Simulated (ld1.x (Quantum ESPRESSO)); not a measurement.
# What one change does to a pseudopotential (einsteinium, TM)

* Element: Es (Z = 99)
* Generator: ld1.x (Quantum ESPRESSO) 7.5
* Type: norm-conserving Troullier–Martins (Kleinman–Bylander form)
* Functional: BP86
* Relativity: fully relativistic
* Frozen core: [Rn]
* Valence charge: 13
* Reference configuration: 5f10 6d0 7s0 7p0 (charge +3)
* Partial waves: 7s (bound, empty): rc 2.25 bohr; 7p (bound, empty): rc 2.75 bohr; 6d (bound, empty): rc 3.00 bohr; 5f (bound): rc 1.20 bohr
* Local potential: all-electron potential smoothed inside 1.55 bohr (lloc = -1)
* Core correction: a·sin(br)/r model core inside 0.75 bohr

Open shells are filled in proportion to 2j + 1 (rel_dist='average').

Change: reference 5f10 6d1 7s2 7p0.

Cutoffs: the cutoffs (Ry, on a coarse ladder) from which the occupation-weighted sum of valence levels, in a spherical-Bessel basis at the reference potential, stays within 10 and 1 mRy of its value at 400 Ry; they do not see the model core or the augmentation charge, which bear on the density cutoff. Errors are all-electron minus pseudo energies relative to the spin-unpolarised reference configuration.

Task: What does the change do?

Result: The potential gets neither clearly harder nor softer (180 Ry and 230 Ry → 180 Ry and 230 Ry); both files keep a bound ghost (p, s); the number of tests that count goes from 6 to 4; the range in which the s phases agree widens (upper end -1.7 → 2.6); the range in which the p3/2 phases agree widens (upper end -0.9 → 0.3).

```csv
quantity,base,changed
"cutoff, loose",180 Ry,180 Ry
"cutoff, tight",230 Ry,230 Ry
bound ghosts,"s, p1/2, p3/2","s, p1/2, p3/2"
"tests counted (converged, no solver errors)",6 of 7,4 of 7
s: phases at 3.23 bohr within 0.05 rad from the reference energy up to (Ry; the scan ends near 5),-1.7,2.6
p1/2: phases at 3.23 bohr within 0.05 rad from the reference energy up to (Ry; the scan ends near 5),-0.3,0.2
p3/2: phases at 3.23 bohr within 0.05 rad from the reference energy up to (Ry; the scan ends near 5),-0.9,0.3
d3/2: phases at 3.23 bohr within 0.05 rad from the reference energy up to (Ry; the scan ends near 5),0.1,1.8
d5/2: phases at 3.23 bohr within 0.05 rad from the reference energy up to (Ry; the scan ends near 5),0.2,1.8
f5/2: phases at 3.23 bohr within 0.05 rad from the reference energy up to (Ry; the scan ends near 5),3.1,4.9
f7/2: phases at 3.23 bohr within 0.05 rad from the reference energy up to (Ry; the scan ends near 5),3.2,5.0
```

Base: Tests not counted: 5f11 6d0 7s1 7p0 (solver errors, printed error -645 meV). These tests converged, but a pseudo level misses the all-electron one widely, so the file describes the atom poorly there or has found another state: 5f11 6d0 7s2 7p0: 5f by 5.5 eV (a node warning on the way); 5f9 6d0 7s0 7p0: empty 7s by 8.2 eV (a node warning on the way); 5f11 6d1 7s1 7p0: 7s by 2.9 eV; 5f11 6d0 7s1.5 7p0: 5f by 4.0 eV. Changed file: Tests not counted: 5f11 6d0 7s2 7p0 (solver errors, printed error -1484 eV); 5f11 6d0 7s1 7p0 (solver errors, printed error -3.2 eV); 5f11 6d0 7s1.5 7p0 (solver errors, printed error -6.7 eV). These tests converged, but a pseudo level misses the all-electron one widely, so the file describes the atom poorly there or has found another state: 5f10 6d0 7s0 7p0: empty 7s by 4.5 eV; 5f9 6d0 7s0 7p0: empty 7p by 6.9 eV. A true bound ghost makes a file unfit for plane-wave use even where its test errors are small: the radial tests pick states by their node count and pass the ghost by. Where a test does run into it, the solver fails or the error is huge.

Time and hardware: of two timed runs behind this, the shorter took 6.2 s of wall time and the longer 6.3 s, on one thread (processor not recorded).
